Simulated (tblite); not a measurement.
Compound: C₃H₁₀GeO₂Si₂.
Atom-mapped SMILES: `[CH:1]#[C:2][CH2:3][SiH2:4][O:5][GeH2:6][O:7][SiH3:8]` (hydrogens: H9 on C1; H10, H11 on C3; H12, H13 on Si4; H14, H15 on Ge6; H16, H17, H18 on Si8)

Computed with GFN2-xTB (tblite), gas phase: L-BFGS steps from a force-field or distance-geometry start until the largest atomic force falls under 0.01 eV/Å.

Step 27: E = -683.6943 eV
```
atom  x, y, z in Å  |  force x, y, z in eV/Å
C1      2.3605    2.0600    0.3545   -0.007  -0.009   0.018
C2      2.4127    0.8685    0.2429   -0.022  -0.011  -0.106
C3      2.5248   -0.5614    0.0665    0.104   0.081   0.100
Si4     0.9736   -1.4200   -0.6557    0.120   0.092   0.012
O5     -0.2268   -1.4360    0.4443    0.030   0.024   0.059
Ge6    -1.9529   -1.4266    0.3854   -0.073   0.044   0.008
O7     -2.4509    0.0869   -0.2627   -0.006  -0.058   0.008
Si8    -2.3009    1.7053   -0.0995    0.069   0.056   0.213
H9      2.3324    3.1032    0.4726   -0.048  -0.062   0.003
H10     3.3599   -0.7492   -0.6137   -0.076  -0.009  -0.079
H11     2.8231   -0.9912    1.0247   -0.140  -0.088   0.067
H12     1.2771   -2.8335   -0.8956    0.043  -0.044  -0.044
H13     0.5483   -0.7312   -1.8733    0.019   0.022  -0.075
H14    -2.3858   -1.6128    1.8080    0.020   0.061   0.033
H15    -2.4527   -2.4217   -0.6136   -0.008  -0.051  -0.053
H16    -3.2059    2.0935    0.9946    0.045   0.011  -0.099
H17    -2.7264    2.2072   -1.4033    0.000  -0.037  -0.004
H18    -0.9190    2.0653    0.2399   -0.070  -0.019  -0.059
```

Step 28: E = -683.6979 eV
```
atom  x, y, z in Å  |  force x, y, z in eV/Å
C1      2.3590    2.0612    0.3571   -0.011  -0.006   0.014
C2      2.4061    0.8699    0.2434    0.029  -0.038  -0.084
C3      2.5278   -0.5590    0.0723    0.007  -0.003   0.045
Si4     0.9812   -1.4233   -0.6646    0.053   0.045   0.013
O5     -0.2278   -1.4582    0.4315    0.056   0.054  -0.039
Ge6    -1.9591   -1.4318    0.3922   -0.017   0.025  -0.042
O7     -2.4622    0.0897   -0.2382    0.045   0.048   0.069
Si8    -2.3007    1.7136   -0.0941   -0.033  -0.018   0.072
H9      2.3312    3.1037    0.4736   -0.056  -0.028   0.005
H10     3.3675   -0.7488   -0.6029   -0.085   0.009  -0.041
H11     2.8121   -0.9919    1.0343   -0.124  -0.053   0.040
H12     1.2959   -2.8388   -0.9104    0.023   0.048  -0.023
H13     0.5563   -0.7346   -1.8890    0.045  -0.015   0.020
H14    -2.3633   -1.6334    1.8231    0.008   0.066   0.000
H15    -2.4752   -2.4124   -0.6196    0.008  -0.017   0.007
H16    -3.2104    2.1266    0.9895    0.079  -0.019  -0.118
H17    -2.7291    2.1930   -1.4130    0.036  -0.062   0.104
H18    -0.9183    2.0807    0.2308   -0.063  -0.037  -0.042
```

**Question.** Estimate the geometry and energy of step 29. (The exact step hangs on the optimiser's Hessian estimate; all steps are aligned on step 28, rigid shifts and turns removed.)

**Answer.** E = -683.7003 eV, largest force 0.108 eV/Å
```
atom  x, y, z in Å  |  force x, y, z in eV/Å
C1      2.3597    2.0603    0.3569   -0.013  -0.003   0.011
C2      2.4067    0.8697    0.2398    0.042  -0.031  -0.052
C3      2.5297   -0.5581    0.0722   -0.038  -0.040   0.015
Si4     0.9811   -1.4195   -0.6593    0.012   0.013  -0.028
O5     -0.2264   -1.4495    0.4388    0.042   0.049  -0.042
Ge6    -1.9590   -1.4290    0.3899    0.026   0.013  -0.048
O7     -2.4591    0.0883   -0.2485    0.028   0.017   0.060
Si8    -2.2997    1.7094   -0.0918   -0.017  -0.006   0.028
H9      2.3300    3.1020    0.4733   -0.057   0.004   0.006
H10     3.3629   -0.7494   -0.6090   -0.050   0.002  -0.031
H11     2.8111   -0.9949    1.0325   -0.090  -0.034   0.049
H12     1.2908   -2.8371   -0.9071    0.021   0.068  -0.016
H13     0.5552   -0.7331   -1.8860    0.050  -0.021   0.035
H14    -2.3696   -1.6241    1.8171    0.000   0.060   0.037
H15    -2.4675   -2.4152   -0.6181    0.004  -0.027  -0.008
H16    -3.2076    2.1165    0.9891    0.030   0.002  -0.053
H17    -2.7269    2.1940   -1.4066    0.021  -0.045   0.062
H18    -0.9202    2.0760    0.2326   -0.010  -0.023  -0.026
```

The energy changes by -0.0024 eV. The first-order estimate −F·Δx gives -0.0034 eV and the mean of the old and new forces, exact on a quadratic surface, -0.0024 eV. The step makes an angle of 71° with the force vector and moves no atom by more than 0.013 Å.

The cost below is that of the whole relaxation. Time: 4.4 s wall. Hardware: one thread, Arm Neoverse N1 (aarch64), no GPU (shared host).
